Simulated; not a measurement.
Input:

Input:
```yaml
crystal:
  periodic: [false, false, false]
  atoms:
    - {symbol: Mg, position_ang: [-0.00000000, -0.00000000, -0.73115577]}
    - {symbol: F, position_ang: [0.00000000, 0.00000000, 0.97487436]}
basis:
  gaussian:
    orbitals: def2-TZVP
hamiltonian:
  xc: {name: wB97X-V}
total_charge: 1
relax: {f_tol: 0.003, max_steps: 100}
```

Question: Which total energy does the run end on?

Answer: -299.64012 Eh (wB97X-V/def2-TZVP). The basis has 63 functions.
